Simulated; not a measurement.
C₈S⁺ (the lowest doublet isomer of a short search). Charge 1, multiplicity 2. Geometry PBE0-D4/def2-SVP, basis def2-TZVP.

```xyz
9

S     0.6704    5.1161   -1.4887
C    -0.6411   -4.9562    1.4340
C     0.1558    1.2135   -0.3500
C    -0.4807   -3.6955    1.0719
C    -0.3245   -2.4807    0.7212
C    -0.1637   -1.2366    0.3617
C    -0.0077   -0.0349    0.0134
C     0.3134    2.4125   -0.6994
C     0.4782    3.6617   -1.0640
```

```csv
run,HOMO (eV),LUMO (eV)
A,-10.96,-10.10
B,-11.31,-9.77
C,-10.43,-10.33
D,-10.57,-10.57
```

HSE06 is defined as in plane-wave codes, on full-range PBE exchange. HOMO above LUMO, or a gap near zero within one spin, warns that the state may not be the lowest or that an electron is smeared out. The structure comes from a short search, and lower isomers may exist.

HOMO and LUMO are taken over both spins.

The runs used HSE06, LDA (SPW92), PBE, PBE0. Estimate which is which.

A HSE06 (range-separated); B PBE0 (25 % exact exchange); C PBE (0 % exact exchange); D LDA (SPW92) (0 % exact exchange). Exact exchange lowers occupied and raises empty levels; among semilocal functionals meta-GGAs tend to open the gap a little, and such runs are hard to tell apart. The gap grows from 0.00 eV (LDA (SPW92)) to 1.54 eV (PBE0). At PBE-D4/def2-TZVP, LDA (SPW92)/def2-TZVP the gap within one spin of the charge 1 doublet nearly closes, so an electron or hole may be smeared out by delocalisation error.

Time and hardware: 4 timed runs behind this (inputs of 9 atoms) needed 10 to 58 s of wall time each, on 4 threads of Arm Neoverse V2. Of these: PBE0-D4/def2-TZVP single point, 52 s; PBE-D4/def2-TZVP single point, 58 s. Launch command: `dft run in.yaml --threads 4 --pin off --events-out ev --progress --plain --max-ram 4787MiB`. The times give a sense of scale, and aren't a controlled comparison. The hosts were shared, so the times are rough. The program was a development build.
